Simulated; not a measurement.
Telling isomers of CH6AlBO apart by their spectra

These gas-phase data were calculated for one isomer of CH6AlBO at PBE0-D3(BJ)/def2-SVP (harmonic, unscaled wavenumbers; equilibrium rotational constants with average atomic masses):

* rotational constants: 16.76, 2.959, 2.614 GHz
* all wavenumbers above 1500 cm⁻¹: 3165, 3139, 3047, 2596, 2513, 1968
* dipole moment: 1.84 D (PBE0/def2-TZVPD)

Candidates:

(1) `B[O][AlH][CH3]`, a singlet
(2) `CB[O][AlH2]`, a singlet

Task: Which candidate do the data belong to?

Result: Candidate (1). 2 modes lie between 2350 and 2900 cm⁻¹, one for each B–H bond, while (2) has 1.

The same quantities for all candidates:

```
     rotational constants (GHz)         wavenumbers above 1500 cm⁻¹  dipole (D)  E above the lowest, PBE0-D3(BJ)/def2-SVP (kcal/mol)
(1)         16.76, 2.959, 2.614  3165, 3139, 3047, 2596, 2513, 1968        1.84                                                  2.5
(2)         25.59, 2.446, 2.348  3160, 3127, 3044, 2533, 1982, 1971        0.76                                                  0.0
```

Each candidate is one conformer. Programs: an electronic-structure code.

Timing: 7 timed runs behind this (inputs of 10 atoms) took 5.4 to 73 s of wall time each (median 29 s), on 2 threads of Arm Neoverse V1. Launch command: `dft run input.yaml --threads 2 --pin off --max-ram 4350MiB --events-out events.jsonl --progress --plain --runs-dir runs`. The hosts were shared, so the times are rough. The program was a development build.
